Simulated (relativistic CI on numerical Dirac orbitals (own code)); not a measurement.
## Slater and spin-orbit integrals, Ds64+

Computed by Dirac-Coulomb-Breit CI, separate exchange-only KLI orbitals for each configuration, a model potential for QED, unscaled Slater integrals (own radial code, finite nucleus).

Slater integrals F^k, G^k are unscaled and averaged over j, outside the closed core [Ar] 3d10; ζ comes from projecting the Hamiltonian with its Breit term on Σ l·s of the shell.

- 4s2.4p6.4d9.4f: ζ(4d) = 438980, F^2(4d,4f) = 407840, F^4(4d,4f) = 263740, G^1(4d,4f) = 391960, G^3(4d,4f) = 277650, G^5(4d,4f) = 206270, ζ(4f) = 98452 cm⁻¹; <r>(4d) = 0.2463, <r^2>(4d) = 0.06962, <r>(4f) = 0.2254, <r^2>(4f) = 0.05737 (bohr units).
- 4s2.4p5.4d10.4f: ζ(4p) = 4.1763e+06, F^2(4p,4f) = 416940, G^2(4p,4f) = 319280, G^4(4p,4f) = 236940, ζ(4f) = 98220 cm⁻¹; <r>(4p) = 0.2422, <r^2>(4p) = 0.06704, <r>(4f) = 0.2254, <r^2>(4f) = 0.05737 (bohr units).
- 4s.4p6.4d10.4f: G^3(4s,4f) = 307950, ζ(4f) = 98968 cm⁻¹; <r>(4s) = 0.2248, <r^2>(4s) = 0.05723, <r>(4f) = 0.2253, <r^2>(4f) = 0.05731 (bohr units).

Averages of the first 10 configurations, taken without configuration mixing, which lowers the lowest level and can move excited configurations by several eV; other configurations of the list can lie among them:

```tsv
Configuration	Parity	States	Average energy above the lowest level (eV)
4s2.4p6.4d10	even	1	0.2
4s2.4p6.4d9.4f	odd	140	462.5
4s2.4p5.4d10.4f	even	84	1155.3
4s.4p6.4d10.4f	odd	28	1906.7
4s2.4p6.4d9.5s	even	20	1247.1
4s2.4p6.4d9.5p	odd	60	1574.8
4s2.4p6.4d9.5d	even	100	1880.8
4s2.4p5.4d10.5s	odd	12	1941.6
4p6.4d10.4f2	even	91	3818.3
4p6.4d9.4f3	odd	3640	4282.1
```

The run behind this took 3.5 s on one thread of Arm Neoverse N1. The host was shared with other jobs.
